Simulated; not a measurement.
All-electron atom: Pu in [Rn] 5f6 7s2. Method: scalar-relativistic Kohn-Sham, LDA (Slater exchange, Perdew-Wang correlation), spin-polarised, spherical densities, point nucleus; open shells are filled with parallel spins first (spin-orbit coupling, left out, can overturn this in heavy ions); computed with a radial shooting solver on a logarithmic mesh with Libxc functionals.

Local quantities along the radius. ELF = 1/(1 + alpha^2) is the electron localisation function; alpha = (tau - tau_W)/tau_unif compares the Pauli kinetic energy density with that of the uniform gas (summed over spins); r v_xc is r times the local exchange-correlation potential of spin up (hartree bohr). tau is taken from the large components.

r (bohr)    ELF    alpha    r v_xc
0.000862  1.000  0.01905   -0.1109
0.00102   1.000  0.02059   -0.1259
0.001197  1.000  0.02240   -0.1419
0.001404  0.999  0.02463   -0.1596
0.001648  0.999  0.02743   -0.1791
0.001934  0.999  0.03099   -0.2004
0.002269  0.999  0.03560   -0.2236
0.002663  0.998  0.04167   -0.2485
0.00315   0.997  0.05033   -0.2763
0.003697  0.996  0.06180   -0.3042
0.004339  0.994  0.07803   -0.3328
0.005091  0.990   0.1017   -0.3618
0.005975  0.982   0.1371   -0.3902
0.007011  0.965   0.1918   -0.4173
0.008228  0.928   0.2779   -0.4422
0.009733  0.848   0.4229   -0.4655
0.01142   0.711   0.6369   -0.4852
0.0134    0.536   0.9313   -0.5042
0.01573   0.393    1.242   -0.5263
0.01846   0.335    1.407   -0.5569
0.02166   0.370    1.304   -0.6005
0.02542   0.486    1.029   -0.6577
0.03007   0.633   0.7609   -0.7265
0.03529   0.725   0.6155   -0.7906
0.04141   0.742   0.5893   -0.8433
0.0486    0.673   0.6972   -0.8783
0.05703   0.516   0.9677   -0.8989
0.06692   0.373    1.296   -0.9224
0.07853   0.368    1.311   -0.9741
0.0929    0.515   0.9697    -1.065
0.109     0.665   0.7091    -1.155
0.1279    0.700   0.6548    -1.211
0.1501    0.578   0.8541    -1.216
0.1762    0.363    1.325    -1.199
0.2068    0.327    1.436    -1.236
0.2426    0.519   0.9627    -1.346
0.287     0.695   0.6630    -1.456
0.3368    0.699   0.6560    -1.476
0.3953    0.546   0.9122    -1.404
0.4638    0.337    1.402    -1.308
0.5443    0.347    1.371    -1.291
0.6388    0.555   0.8957    -1.349
0.7496    0.643   0.7458    -1.394
0.8867    0.556   0.8941    -1.383
1.041     0.440    1.129    -1.344
1.221     0.426    1.161    -1.310
1.433     0.504   0.9912    -1.279
1.682     0.556   0.8937    -1.226
1.973     0.499    1.001    -1.139
2.316     0.344    1.381    -1.027
2.74      0.197    2.017   -0.9124
3.215     0.168    2.224   -0.8319
3.773     0.269    1.650   -0.7799
4.427     0.506   0.9875   -0.7330
5.195     0.722   0.6203   -0.6694
6.097     0.807   0.4886   -0.5816
7.155     0.787   0.5207   -0.4741
8.464     0.624   0.7762   -0.3523
9.932     0.296    1.541   -0.2421
11.66     0.055    4.128   -0.1498
13.68     0.004    15.20  -0.08205

On this mesh the ELF has minima near r = 0.018, 0.079, 0.21, 0.46, 1.2, 3.2 bohr, which separate the shells, and maxima near 0.041 (0.74), 0.13 (0.70), 0.34 (0.70), 0.75 (0.64), 1.7 (0.56), 6.1 (0.81).

Time and hardware: the run behind this needed 0.37 s (wall time) on one thread of Arm Neoverse V2. The host was shared, so the time is rough.
